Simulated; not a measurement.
Effect of the nuclear size on the einsteinium ion Es+, [Rn] 5f11 7s1. Calculated with a radial shooting solver on a logarithmic mesh with Libxc functionals: Dirac Kohn-Sham, relativistic LDA (MacDonald-Vosko exchange, VWN5 correlation), spin-unpolarised, spherical densities, finite nucleus; open shells fill j = l - 1/2 first; Fermi nuclear charge, rms radius 5.85 fm. The rms radius is varied about that value; shifts are against it.

| rms radius (fm) | total energy shift (eV) | density at nucleus (e/bohr^3) | 1s1/2 shift (meV) | 2s1/2 shift (meV) | 5p1/2 shift (meV) | 6s1/2 shift (meV) | 6p1/2 shift (meV) | 7s1/2 shift (meV) | 7p1/2 (empty) shift (meV) |
|---|---|---|---|---|---|---|---|---|---|
| 4.7974 | -237 | 1.256e+07 | -88900 | -16200 | -24.7 | -56.3 | -2.16 | -4.93 | 0.791 |
| 5.4585 | -90.0 | 1.151e+07 | -33800 | -6150 | -9.43 | -21.4 | -0.825 | -1.87 | 0.300 |
| 5.8505 | 0 | 1.099e+07 | 0.000 | 0.000 | 0.000 | 0.000 | 0.000 | 0.000 | 0.000 |
| 6.1489 | 69.8 | 1.062e+07 | 26200 | 4770 | 7.34 | 16.6 | 0.644 | 1.45 | -0.233 |
| 6.6403 | 187 | 1.008e+07 | 70400 | 12800 | 19.7 | 44.5 | 1.74 | 3.89 | -0.623 |

Slopes of the eigenvalues against <r^2> in GHz/fm^2, as finite differences over the two radii next to the reference (eigenvalue slopes, not the field-shift constants of lines): 1s1/2 1810000, 2s1/2 330000, 5p1/2 506, 6s1/2 1150, 6p1/2 44.3, 7s1/2 100, 7p1/2 (empty) -16.1.

Cost: 5 timed runs behind this took 0.3 s of wall time each, on one thread (processor not recorded).
